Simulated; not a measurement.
The numbers below are computed, except where a source is named.
All-electron atom: Mt in [Rn] 5f14 6d(up 4.25, down 2.75) 7s2 (fractional occupations, a model configuration).

Code: a radial shooting solver on a logarithmic mesh with Libxc functionals. Model: non-relativistic Kohn-Sham, r2SCAN, spin-polarised, spherical densities, point nucleus; meta-GGA in the generalised Kohn-Sham scheme; relativity is left out, which matters for an element this heavy.

Energy parts (Ry):
total: -76779.9596
kinetic: 76767.0283
electron-nucleus: -182061.8920
Hartree: 29665.8552
exchange-correlation: -1150.9510

Orbitals (lengths in bohr, moments of r in powers of bohr; r(90%) holds 90 % of the orbital's charge):
| orbital | occ. | eigenvalue (Ry) | r(90%) | <1/r> | <r> |
|---|---|---|---|---|---|
| 1s down | 1 | -10508.70 | 0.0246 | 108.4 | 0.01386 |
| 1s up | 1 | -10508.70 | 0.0246 | 108.4 | 0.01386 |
| 2s up | 1 | -1889.573 | 0.0882 | 25.91 | 0.05764 |
| 2s down | 1 | -1889.566 | 0.0882 | 25.91 | 0.05764 |
| 2p up | 3 | -1837.860 | 0.0781 | 25.95 | 0.04852 |
| 2p down | 3 | -1837.855 | 0.0781 | 25.95 | 0.04852 |
| 3s up | 1 | -505.0625 | 0.206 | 10.37 | 0.1416 |
| 3s down | 1 | -505.0610 | 0.206 | 10.37 | 0.1416 |
| 3p up | 3 | -478.8655 | 0.199 | 10.33 | 0.1338 |
| 3p down | 3 | -478.8641 | 0.199 | 10.33 | 0.1338 |
| 3d up | 5 | -429.9421 | 0.177 | 10.30 | 0.1152 |
| 3d down | 5 | -429.9386 | 0.177 | 10.30 | 0.1152 |
| 4s up | 1 | -140.4105 | 0.415 | 4.865 | 0.2930 |
| 4s down | 1 | -140.4089 | 0.415 | 4.865 | 0.2930 |
| 4p up | 3 | -127.5531 | 0.416 | 4.793 | 0.2902 |
| 4p down | 3 | -127.5509 | 0.416 | 4.793 | 0.2902 |
| 4d up | 5 | -103.4318 | 0.413 | 4.661 | 0.2818 |
| 4d down | 5 | -103.4279 | 0.413 | 4.661 | 0.2818 |
| 4f up | 7 | -69.58578 | 0.395 | 4.475 | 0.2608 |
| 4f down | 7 | -69.58172 | 0.395 | 4.475 | 0.2608 |
| 5s up | 1 | -33.47621 | 0.811 | 2.369 | 0.5785 |
| 5s down | 1 | -33.46851 | 0.811 | 2.369 | 0.5785 |
| 5p up | 3 | -27.90486 | 0.838 | 2.285 | 0.5936 |
| 5p down | 3 | -27.89739 | 0.838 | 2.285 | 0.5936 |
| 5d up | 5 | -17.83109 | 0.907 | 2.106 | 0.6306 |
| 5d down | 5 | -17.82323 | 0.907 | 2.106 | 0.6306 |
| 5f up | 7 | -5.15721 | 1.12 | 1.749 | 0.7396 |
| 5f down | 7 | -5.14411 | 1.11 | 1.750 | 0.7386 |
| 6s up | 1 | -5.13153 | 1.76 | 1.040 | 1.248 |
| 6s down | 1 | -5.06922 | 1.76 | 1.044 | 1.244 |
| 6p up | 3 | -3.38414 | 1.95 | 0.9437 | 1.365 |
| 6p down | 3 | -3.31294 | 1.95 | 0.9479 | 1.361 |
| 6d up | 4.25 | -0.74394 | 2.81 | 0.6965 | 1.849 |
| 6d down | 2.75 | -0.66479 | 2.85 | 0.6935 | 1.866 |
| 7s up | 1 | -0.36212 | 5.19 | 0.3539 | 3.519 |
| 7s down | 1 | -0.34148 | 5.38 | 0.3403 | 3.637 |

The highest occupied level is 7s down at -4.646 eV. The density falls to 0.001 e/bohr^3 at r = 4.93 bohr. Virial ratio -V/T = 2.00017. Summed over all electrons, <r^2> = 92.84 bohr^2, which gives a Langevin (diamagnetic) susceptibility term of -73.5 x 10^-6 cm^3/mol. The electron density at the nucleus is 9.399e+05 e/bohr^3. The spin density at the nucleus is 0.584 e/bohr^3 (1s 0.009, 2s -0.108, 3s -0.134, 4s 0.085, 5s 0.430, 6s -1.925, 7s 2.226).

The run behind this took 0.39 s on one thread (processor not recorded).
